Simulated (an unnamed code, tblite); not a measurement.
Two members of one family (Same ligands, another metal), computed with the unnamed code in the gas phase; def2 core potentials for Rh, no spin–orbit coupling. The two geometries come from different levels. Binding counts from free atoms in the multiplicity of their measured ground term, without zero-point energy. Singlets are spin-restricted. Names give formal oxidation states. A dash marks a value that wasn't run or was left out as unsound. The structures are stationary points that may keep the symmetry of their start. Remarks come from the PBE and PBE0 runs and from stability tests at other levels; not every state was tested. HOMO above LUMO (over both spins in singlets and doublets, within one spin in higher multiplets; at PBE or PBE0), or a gap under 0.15 eV within one spin, warns that the state may not be the lowest or that an electron is smeared out.

First: Co(CCH)(CO)4 (singlet, charge 0, PBE-D4/def2-SVP geometry).

```xyz
12

Co   -0.2510   -0.4652   -0.0162
C     0.6485    1.2029    0.0423
C     1.2315    2.2854    0.0799
H     1.7449    3.2373    0.1129
C    -1.0962   -2.0309   -0.0707
O    -1.6445   -3.0457   -0.1068
C     1.1304   -0.9388   -1.0724
O     2.0387   -1.1817   -1.7403
C    -1.5855    0.5148   -0.7252
O    -2.4031    1.1952   -1.1733
C    -0.0017   -0.4274    1.7677
O     0.1880   -0.3460    2.9021
```

| level | HOMO (eV) | LUMO (eV) | gap (eV) | vertical IE (eV) | binding per atom (eV) |
| --- | --- | --- | --- | --- | --- |
| PBE-D4/def2-SVP | -5.98 | -2.71 | 3.27 | – | 6.00 |
| PBE-D4/def2-TZVP | -6.18 | -2.96 | 3.22 | 8.85 | 5.86 |
| r2SCAN-D4/def2-TZVP | -6.39 | -2.85 | 3.54 | 8.87 | 5.54 |
| PBE0-D4/def2-SVP | -7.20 | -1.43 | 5.77 | – | 5.50 |
| PBE0-D4/def2-TZVP | -7.32 | -1.54 | 5.79 | 8.82 | 5.41 |

Metal–donor distances: 5 × C 1.78 to 1.90 Å. The relaxed triplet lies at 1.19 eV (PBE0-D4/def2-TZVP) to 1.75 eV (PBE-D4/def2-TZVP) from the singlet.

Second: Rh(CCH)(CO)4 (singlet, charge 0, r2SCAN-D4/def2-SVP geometry).

```xyz
12

Rh    0.321   -0.313   -0.298
C    -0.881    0.861    0.817
C    -1.609    1.571    1.493
H    -2.250    2.196    2.088
C     1.469   -1.435   -1.365
O     2.151   -2.100   -1.997
C     0.940   -0.972    1.435
O     1.237   -1.295    2.491
C     1.017    1.387   -0.965
O     1.359    2.427   -1.294
C    -1.362   -0.996   -1.021
O    -2.393   -1.331   -1.383
```

Task: Estimate the same table for the second.

Result: 
| level | HOMO (eV) | LUMO (eV) | gap (eV) | vertical IE (eV) | binding per atom (eV) |
| --- | --- | --- | --- | --- | --- |
| PBE-D4/def2-SVP | -5.93 | -2.38 | 3.55 | – | 5.97 |
| PBE-D4/def2-TZVP | -6.10 | -2.54 | 3.56 | 8.76 | 5.89 |
| r2SCAN-D4/def2-TZVP | -6.32 | -2.40 | 3.92 | 8.83 | 5.59 |
| PBE0-D4/def2-SVP | -7.12 | -1.32 | 5.80 | – | 5.60 |
| PBE0-D4/def2-TZVP | -7.22 | -1.43 | 5.79 | 8.93 | 5.53 |

Metal–donor distances: 5 × C 1.93 to 2.02 Å. The relaxed triplet lies at 1.92 eV (r2SCAN-D4/def2-TZVP) to 2.37 eV (LDA (SPW92)/def2-TZVP) from the singlet. Remarks: gap within one spin near zero at PBE or PBE0 (+1 doublet).

Run times: 61 timed runs behind this (inputs of 12 atoms) took up to 4.8 min of wall time each (median 4.6 s), on 1 to 4 threads of AMD EPYC 7R13 or Arm Neoverse N1, plus one NVIDIA H100 GPU for 27 of the runs. Among them: PBE-D4/def2-SVP single point in the unnamed code (2 runs), 3.1 to 3.8 s each on 2 to 4 threads; PBE0-D4/def2-SVP single point in the unnamed code (2 runs), 5.5 to 6.5 s each on 2 to 4 threads; r2SCAN-D4/def2-TZVP single point in the unnamed code (7 runs), 3 s to 2.8 min each on 2 to 4 threads, plus one NVIDIA H100 GPU for 4 of the runs; PBE0-D4/def2-TZVP single point in the unnamed code (7 runs), 4.6 s to 4.8 min each on 2 to 4 threads, plus one NVIDIA H100 GPU for 4 of the runs; PBE-D4/def2-SVP relaxation in the unnamed code, 13 s on one NVIDIA H100 GPU, with 2 threads; r2SCAN-D4/def2-SVP relaxation in the unnamed code, 53 s on 4 threads. The times give a sense of scale, and aren't a controlled comparison. The hosts and some GPUs were shared, and the unnamed code was a development build.
